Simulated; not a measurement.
`CC[Si](N)(N)Cl`. Charge 0, multiplicity 1. All single points use the PBE0-D4/def2-TZVP geometry. It is one conformer, not always the lowest.

```xyz
15

C    -1.902    0.234   -0.789
C    -0.677   -0.663   -0.640
Si    0.587   -0.041    0.582
N     1.893   -1.133    0.574
N     1.232    1.517    0.348
Cl   -0.412    0.134    2.404
H    -2.597   -0.158   -1.536
H    -1.617    1.242   -1.101
H    -2.443    0.324    0.155
H    -0.163   -0.772   -1.602
H    -0.980   -1.672   -0.340
H     2.698   -0.951    1.152
H     1.731   -2.121    0.470
H     1.847    1.726   -0.420
H     0.800    2.335    0.741
```

**Question.** What is the dipole moment at ωB97M-V/def2-TZVPP? (Estimate.)

**Answer.** The program gave: 2.08 D, with components (1.20, -0.16, -1.69) D in this frame, pointing from negative to positive charge.

**Question.** And with PBE, r2SCAN, B3LYP? (An estimate is asked.)

**Answer.** Computed: PBE 2.08 D, r2SCAN 2.12 D, B3LYP 2.08 D.

**Question.** Give the Mulliken charges with ωB97M-V, r2SCAN, B3LYP in def2-TZVPP. (Best estimate.)

**Answer.** Computed: 
```tsv
atom	ωB97M-V	r2SCAN	B3LYP
C1	-0.31	-0.15	-0.26
C2	-0.31	-0.18	-0.23
Si3	0.62	0.68	0.65
N4	-0.37	-0.46	-0.41
N5	-0.37	-0.46	-0.40
Cl6	-0.26	-0.31	-0.31
H7	0.11	0.04	0.08
H8	0.10	0.04	0.07
H9	0.11	0.06	0.09
H10	0.11	0.05	0.08
H11	0.10	0.04	0.07
H12	0.12	0.16	0.14
H13	0.11	0.15	0.13
H14	0.12	0.16	0.14
H15	0.12	0.16	0.14
```

B3LYP here is the variant with VWN-RPA as its local correlation; programs differ in this.

Wall times of runs on this molecule (15 atoms): PBE0-D4/def2-TZVPP single point, 4.3 s; wB97M-V/def2-TZVPP single point, 7 s; PBE0-D4/def2-TZVP relaxation, 26 s. They ran on one NVIDIA H100 GPU, with 2 threads of AMD EPYC 7R13. The hosts and some GPUs were shared with other jobs. The program was a development build.
